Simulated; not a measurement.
Reactions of `N[Si](F)([SiH3])Cl`.

Computed with an electronic-structure code on PBE0-D4/def2-TZVP structures; ΔE is electronic, products minus reactants. CCSD(T)/CBS is the MP2 limit (def2-TZVPP, def2-QZVPP) plus CCSD(T) − MP2 in def2-TZVPP, frozen cores. DFT in def2-TZVPP. For Mg outer-core shells are correlated without core-valence functions, which leaves a few kJ/mol of doubt a bond. One conformer a species, not always the lowest.

```
                                                                           reaction  PBE0-D4 (kcal/mol)  ωB97X-V (kcal/mol)  r2SCAN-D4 (kcal/mol)  B2PLYP (kcal/mol)  CCSD(T)/CBS(def2) (kcal/mol)
            `N[Si](F)([SiH3])Cl` + `OC(O)(O)F` → `O[Si](F)([SiH3])Cl` + `NC(O)(O)F`               -12.3               -13.0                 -12.7              -13.7                         -13.4
`N[Si](F)([SiH3])Cl` + `C[SiH2]O[SiH2]F` → `N[Si](F)(F)[SiH3]` + `C[SiH2]O[SiH2]Cl`                -1.0                -1.1                  -0.9               -0.8                          -0.9
                         `N[Si](F)([SiH3])Cl` + `OBS` → `[SiH3]OBS` + `N[SiH](F)Cl`               -17.6               -21.1                 -20.0              -23.2                         -22.3
       `N[Si](F)([SiH3])Cl` + `N=C([SiH3])S` → `N=C([SiH3])S[SiH3]` + `N[SiH](F)Cl`               -12.0               -13.0                 -12.9              -13.6                         -14.1
  `N[Si](F)([SiH3])Cl` + `C#C[SiH](Cl)OC` → `CO[Si](N)(F)Cl` + `C#C[SiH]([SiH3])Cl`                -3.9                -3.6                  -3.9               -3.5                          -3.7
                  `N[Si](F)([SiH3])Cl` + `NC(O)O` → `N[Si](N)([SiH3])Cl` + `OC(O)F`                16.5                17.3                  16.9               18.2                          18.6
 `N[Si](F)([SiH3])Cl` + `O[Si](Cl)(Cl)Cl` → `[SiH3]O[Si](Cl)(Cl)Cl` + `N[SiH](F)Cl`               -22.8               -26.6                 -25.1              -28.4                         -27.6
       `N[Si](F)([SiH3])Cl` + `FC1C[SiH2]1` → `FC1([SiH3])C[SiH2]1` + `N[SiH](F)Cl`                 0.8                -1.1                  -0.6               -1.7                          -2.2
          `N[Si](F)([SiH3])Cl` + `[OH][Mg][F]` → `[F][Mg][O][SiH3]` + `N[SiH](F)Cl`               -26.4               -29.9                 -29.2              -32.2                         -31.3
   `N[Si](F)([SiH3])Cl` + `N[SiH2]O[SiH3]` → `[SiH3]N[SiH2]O[SiH3]` + `N[SiH](F)Cl`               -12.0               -14.6                 -13.5              -15.4                         -15.6
```

Largest T1 diagnostic: 0.014, for `N=C([SiH3])S[SiH3]`.

Wall times of runs on species here (4 to 14 atoms): PBE0-D4/def2-TZVPP single point (26 runs), 0.6 to 14 s each on 2 to 4 threads, plus one NVIDIA H100 GPU for 3 of the runs; r2SCAN-D4/def2-TZVPP single point (26 runs), 1.1 to 17 s each on 2 to 4 threads, plus one NVIDIA H100 GPU for 3 of the runs; MP2/def2-QZVPP single point (25 runs), 3.2 to 46 s each on 2 to 4 threads, plus one NVIDIA H100 GPU for 3 of the runs; CCSD(T)/def2-QZVPP single point, 23 s on 2 threads; CCSD(T)/def2-TZVPP single point (26 runs), 2.8 s to 6.5 min each on 2 to 4 threads, plus one NVIDIA H100 GPU for 3 of the runs; PBE0-D4/def2-TZVP vibrational analysis (22 runs), 8 s to 5.6 min each on 2 to 4 threads. They ran on various AMD EPYC, Arm Neoverse and Intel Xeon processors (where recorded). Some hosts and some GPUs were shared with other jobs. The program was a development build.
